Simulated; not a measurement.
Reactions of `[SiH3][Ge]([Cl])([Cl])[Cl]`.

Gas-phase electronic energies from the program, PBE0-D4/def2-TZVP geometries. CCSD(T)/CBS is the MP2 limit (def2-TZVPP, def2-QZVPP) plus CCSD(T) − MP2 in def2-TZVPP, frozen cores. This one scheme is used for every species, atoms too. DFT in def2-TZVPP. B3LYP here is the variant with VWN-RPA as its local correlation; programs differ in this. No spin–orbit coupling; open shells (•) take unrestricted orbitals. Spin–orbit coupling would lower the free atoms: a little for Cl, Si; clearly for Ge. Elements past krypton have def2 core potentials. For Br, Ge, I, Se outer-core shells are correlated without core-valence functions, so the limit isn't a true one: a few kJ/mol of doubt a bond, and 10 to 20 or more in all where bonds break to atoms. Scalar relativity is left out up to krypton. One conformer a species, not always the lowest.

| reaction | CCSD(T)/CBS(def2) (kJ/mol) |
| --- | --- |
| `[SiH3][Ge]([Cl])([Cl])[Cl]` + `N#CC(F)(F)F` → `N#[C][Ge]([Cl])([Cl])[Cl]` + `FC(F)(F)[SiH3]` | -4 |
| `[SiH3][Ge]([Cl])([Cl])[Cl]` + H₂Se → `[Cl][Ge]([Cl])([Cl])[SeH]` + SiH₄ | ? |
| `[SiH3][Ge]([Cl])([Cl])[Cl]` → `[Cl][Ge][Cl]` + `[SiH3]Cl` | 48 |
| `[SiH3][Ge]([Cl])([Cl])[Cl]` + `C=N[SiH2]N` → `C=N[SiH2]N[SiH3]` + `[Cl][GeH]([Cl])[Cl]` | -25 |
| `[SiH3][Ge]([Cl])([Cl])[Cl]` + HI → `[Cl][Ge]([Cl])([Cl])[I]` + SiH₄ | -47 |
| `[SiH3][Ge]([Cl])([Cl])[Cl]` + HBr → `[Cl][Ge]([Cl])([Cl])[Br]` + SiH₄ | ? |
| `[SiH3][Ge]([Cl])([Cl])[Cl]` + `O[CH2][AlH][Cl]` → `[SiH3]O[CH2][AlH][Cl]` + `[Cl][GeH]([Cl])[Cl]` | -67 |
| `[SiH3][Ge]([Cl])([Cl])[Cl]` + H–F → `[F][Ge]([Cl])([Cl])[Cl]` + SiH₄ | ? |
| `[SiH3][Ge]([Cl])([Cl])[Cl]` → 3 Cl• + Ge• + 3 H• + Si• | 2284 |
| `[SiH3][Ge]([Cl])([Cl])[Cl]` + `CC(C)=N` → `CC(C)=N[SiH3]` + `[Cl][GeH]([Cl])[Cl]` | 3 |

(1) Fill in the missing values. (Estimate.)

Largest T1 diagnostic: 0.013, for `N#CC(F)(F)F`.

## Answers

(1) The program gave: `[SiH3][Ge]([Cl])([Cl])[Cl]` + H₂Se → `[Cl][Ge]([Cl])([Cl])[SeH]` + SiH₄: -30.0 kJ/mol; `[SiH3][Ge]([Cl])([Cl])[Cl]` + HBr → `[Cl][Ge]([Cl])([Cl])[Br]` + SiH₄: -40.5 kJ/mol; `[SiH3][Ge]([Cl])([Cl])[Cl]` + H–F → `[F][Ge]([Cl])([Cl])[Cl]` + SiH₄: -19.7 kJ/mol.

Wall-clock times of runs on species here (2 to 14 atoms): PBE0-D4/def2-TZVPP single point (22 runs), 0.15 to 7 s each; CCSD(T)/def2-QZVPP single point (7 runs), 0.75 to 24 s each; MP2/def2-QZVPP single point (15 runs), 10 to 62 s each; PBE0-D4/def2-TZVP relaxation (22 runs), 0.76 to 82 s each; PBE0-D4/def2-TZVP vibrational analysis (20 runs), 1.2 s to 4.8 min each; CCSD(T)/def2-TZVPP single point (22 runs), 0.25 s to 4.3 min each. They ran on 2 to 4 threads of various AMD EPYC, Arm Neoverse and Intel Xeon processors (where recorded). Some hosts were shared, so the times are rough. The program was a development build.
